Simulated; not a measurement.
Mulliken charges of C2H4ClNOSi (`CO[SiH](Cl)C#N`) from PBE/def2-TZVPP (PBE0-D4/def2-TZVP geometry).

| atom | x (Å) | y (Å) | z (Å) | charge (e) |
| --- | --- | --- | --- | --- |
| C1 | -0.376 | -1.183 | 0.989 | -0.145 |
| O2 | 0.766 | -0.627 | 0.357 | -0.276 |
| Si3 | 0.762 | 0.443 | -0.848 | 0.544 |
| Cl4 | -0.143 | -0.266 | -2.529 | -0.185 |
| C5 | -0.231 | 1.920 | -0.336 | -0.275 |
| N6 | -0.847 | 2.826 | 0.018 | 0.040 |
| H7 | -0.028 | -1.790 | 1.823 | 0.117 |
| H8 | -0.932 | -1.815 | 0.293 | 0.109 |
| H9 | -1.035 | -0.397 | 1.369 | 0.111 |
| H10 | 2.147 | 0.837 | -1.133 | -0.041 |

Question: By hand: the dipole of these point charges (1 e Å = 4.8032 D).

Answer: Σ q r = (0.006, -0.266, 0.301) e Å, of length 0.402 e Å = 1.93 D.

Question: How does the dipole of the full density compare? (Best estimate.)

Answer: the program gave: (0.177, -0.568, 0.069) e Å, 2.88 D; the point charges give 0.67 times that, at 44° from its direction.

Point charges leave out the atoms' own dipoles, such as those of lone pairs, and Mulliken's split depends on the basis, so the two needn't agree.

Wall times of runs on this molecule (10 atoms): PBE0-D4/def2-TZVPP single point, 3.9 s; PBE0-D4/def2-TZVP relaxation, 60 s; PBE0-D4/def2-TZVP vibrational analysis, 3 min. They ran on 4 threads of Arm Neoverse V1. The hosts were shared with other jobs. The program was a development build.
